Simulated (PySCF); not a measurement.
C₆H₉NS.
SMILES: `CC(C)c1nscc1`

Torsions of this conformer, `[CH3:1][CH:2]([CH3:3])[c:4]1[cH:5][cH:6][s:7][n:8]1`: C1–C2–C4–C5 -63°.

The closed-shell ground state was solved at several levels (PySCF, density fitting, gas phase, non-relativistic). Isolated species at its PBE0-D3(BJ)/def2-SVP geometry (one conformer only).

| level | basis functions | total energy (Eh) | HOMO (eV) | LUMO (eV) | gap (eV) | dipole (D) |
| --- | --- | --- | --- | --- | --- | --- |
| HF/pcSseg-1 | 188 | -684.3274 | -9.48 | 2.80 | 12.28 | 2.73 |
| PBE0/pcSseg-1 | 188 | -686.4539 | -7.32 | -0.81 | 6.51 | 2.32 |

**Question.** Estimate the row for PBE0/def2-SVPD, a basis of 239 functions; the other rows only guide the guess.

**Answer.** Total energy -686.1978 Eh, HOMO -7.29 eV, LUMO -0.86 eV, gap 6.43 eV, dipole 2.32 D.

**Question.** Over all these levels, which gives the widest orbital gap and which the narrowest?

**Answer.** HF/pcSseg-1 (Hartree–Fock, all exact exchange) has the widest, 12.28 eV, and PBE0/def2-SVPD (global hybrid, 25 % exact exchange) the narrowest, 6.43 eV. Functional and basis both differ between the two, so the spread mixes both effects. The HOMO need not be the same orbital at Hartree–Fock and at DFT levels.

**Question.** How far do the dipole and the HOMO energy spread over the levels?

**Answer.** The dipole runs from 2.32 to 2.73 D (mean 2.46 D) and the HOMO from -9.48 to -7.29 eV.

Wall time of the runs with 17 atoms in the input: HF/pcSseg-1 NMR shielding, 13 s on one thread (processor not recorded); PBE0/pcSseg-1 NMR shielding, 25 s on one thread (processor not recorded); TDDFT PBE0/def2-SVPD, 50 s on one thread of Arm Neoverse V1. This isn't a like-for-like benchmark. Some hosts were shared, so the times are rough.
